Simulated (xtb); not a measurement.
xtb input:

```bash
xtb mol.xyz --gfn 1 --opt tight --chrg 0 --uhf 0
```
mol.xyz:
```
2

Ga    -0.00000000    -0.00000000    -1.65171333
I      0.00000000     0.00000000     0.96609648
```

Q: Predict the final energy.

A: -5.33033 Eh (GFN1-xTB).
